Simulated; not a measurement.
`F[SiH2][CH2][AlH2]` → `F[CH2][AlH2]` + `[SiH2]`  (silylene formation by 1,1-elimination)

Isolated molecules relaxed with PBE0-D4/def2-TZVP; ΔE leaves out vibrations. CCSD(T)/CBS adds triple-zeta CCSD(T) − MP2 to the extrapolated MP2 energy (def2 sets, frozen cores). This one scheme is used for every species. Functionals use def2-TZVPP. B3LYP here is the variant with VWN-RPA as its local correlation; programs differ in this. HSE06 is defined as in plane-wave codes. One conformer a species, not always the lowest.

| level | ΔE (kJ/mol) | difference from CCSD(T)/CBS |
| --- | --- | --- |
| LDA (SPW92) | 521.8 | 11.5 |
| PBE-D4 | 490.8 | -19.5 |
| revPBE-D4 | 482.8 | -27.5 |
| BLYP-D4 | 472.1 | -38.2 |
| r2SCAN-D4 | 524.8 | 14.5 |
| PBE0-D4 | 508.1 | -2.2 |
| B3LYP-D4 | 490.2 | -20.1 |
| r2SCANh-D4 | 527.2 | 16.9 |
| r2SCAN0-D4 | 530.7 | 20.4 |
| HSE06-D4 | 507.6 | -2.7 |
| BHLYP-D4 | 509.5 | -0.8 |
| CAM-B3LYP-D4 | 501.8 | -8.5 |
| ωB97X-V | 506.9 | -3.4 |
| ωB97M-V | 498.1 | -12.2 |
| B2PLYP | 499.3 | -11.0 |
| PBE-QIDH | 526.9 | 16.6 |
| PBE | 483.1 | -27.2 |
| revPBE | 464.9 | -45.4 |
| BLYP | 456.0 | -54.3 |
| PBE0 | 501.3 | -9.0 |
| B3LYP | 477.7 | -32.6 |
| r2SCAN0 | 528.3 | 18.0 |
| HSE06 | 501.1 | -9.2 |
| BHLYP | 498.3 | -12.0 |
| CAM-B3LYP | 494.7 | -15.6 |
| LC-ωPBE | 518.4 | 8.1 |
| RPA@PBE/def2-TZVPP | 470.7 | -39.6 |
| HF/def2-SVP | 460.7 | -49.6 |
| MP2/def2-SVP | 503.4 | -6.9 |
| CCSD/def2-SVP | 464.9 | -45.4 |
| HF/def2-TZVPP | 485.8 | -24.5 |
| MP2/def2-TZVPP | 533.5 | 23.2 |
| SCS-MP2/def2-TZVPP | 513.3 | 3.0 |
| CCSD/def2-TZVPP | 496.2 | -14.1 |
| CCSD(T)/def2-TZVPP | 500.2 | -10.1 |
| MP2/def2-QZVPP | 540.3 | 30.0 |
| SCS-MP2/def2-QZVPP | 520.4 | 10.1 |
| HF/CBS(def2) | 488.9 | -21.4 |
| MP2/CBS(def2) | 543.6 | 33.3 |
| CCSD/CBS(def2) | 506.3 | -4.0 |
| CCSD(T)/CBS | 510.3 | 0 |

Largest T1 diagnostic among the species: 0.014.

Leaving LDA and LC-ωPBE aside and taking each functional with its dispersion term where it has one, the values spread over 58.6 kJ/mol, from BLYP-D4 to r2SCAN0-D4. LDA lies +38.8 kJ/mol from PBE without D4. From PBE to PBE0 (25 % exact exchange), in def2-TZVPP and without D4, ΔE moves by +18.3 kJ/mol. At CCSD(T), def2-SVP lies −42.7 kJ/mol from the extrapolated value and def2-TZVPP −10.1 kJ/mol.

CCSD(T)/CBS has its own doubt, a few kJ/mol and more with outer-core shells, so smaller differences from it don't rank the levels.

Wall-clock times of runs on species here (3 to 10 atoms): CCSD(T)/def2-SVP single point (3 runs), 0.15 to 3.6 s each; PBE0-D4/def2-TZVPP single point (3 runs), 0.25 to 4.3 s each; CCSD(T)/def2-QZVPP single point, 2.1 s; r2SCANh-D4/def2-TZVPP single point (3 runs), 0.5 to 8 s each; wB97M-V/def2-TZVPP single point (3 runs), 0.85 to 18 s each; PBE0-D4/def2-TZVP vibrational analysis (3 runs), 0.9 s to 2.9 min each. They ran on 2 threads of Arm Neoverse V1 (where recorded). Some hosts were shared with other jobs. The program was a development build.
